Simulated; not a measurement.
Ligand exchange: C2H8O2Si + B(CH3)2(SiH3) → C2H10OSi2 + B(CH3)2(OH)

Gas-phase species: C2H8O2Si `CO[SiH](C)O`, singlet; B(CH3)2(SiH3), singlet; C2H10OSi2 `CO[SiH](C)[SiH3]`, singlet; B(CH3)2(OH), singlet. The partners trade OH for SiH3: Si–OH and B–SiH3 bonds give way to Si–SiH3 and B–OH.

Shapes, held fixed at every level: PBE0-D4/def2-TZVP. Flexible molecules stand in one conformer, not always the lowest. Programs: an electronic-structure code. Electronic energies: no zero-point or thermal term.

| level | kind | ΔE (kJ/mol) | less CCSD(T)/CBS estimate |
| --- | --- | --- | --- |
| r2SCAN-D4/def2-TZVPP | meta-GGA | -45.9 | -2.1 |
| B3LYP-D4/def2-TZVPP | global hybrid | -47.8 | -4.0 |
| PBE0-D4/def2-TZVPP | global hybrid | -51.7 | -7.9 |
| wB97M-V/def2-TZVPP | range-separated hybrid | -44.5 | -0.7 |
| wB97X-V/def2-TZVPP | range-separated hybrid | -46.6 | -2.8 |
| B2PLYP/def2-TZVPP | double hybrid | -46.1 | -2.3 |
| CCSD(T)/CBS estimate | coupled cluster or CI | -43.8 | 0.0 |

The highest level, CCSD(T)/CBS estimate, gives ΔE = -43.8 kJ/mol; the levels span -51.7 to -43.8. The column of differences is taken from that level and isn't an error. No measured value is set beside it here. The CBS estimate extrapolates MP2 from def2-TZVPP and def2-QZVPP and adds CCSD(T) − MP2 in the triple-zeta set, cores frozen.

Cost: 34 timed runs behind this (inputs of 11 to 15 atoms) took 2.2 s to 3.3 min of wall time each (median 9.3 s), on 2 to 4 threads of AMD EPYC 7R13 or Arm Neoverse V2 (where recorded), plus one NVIDIA H100 GPU for 16 of the runs. Some hosts and some GPUs were shared with other jobs. The program was a development build.
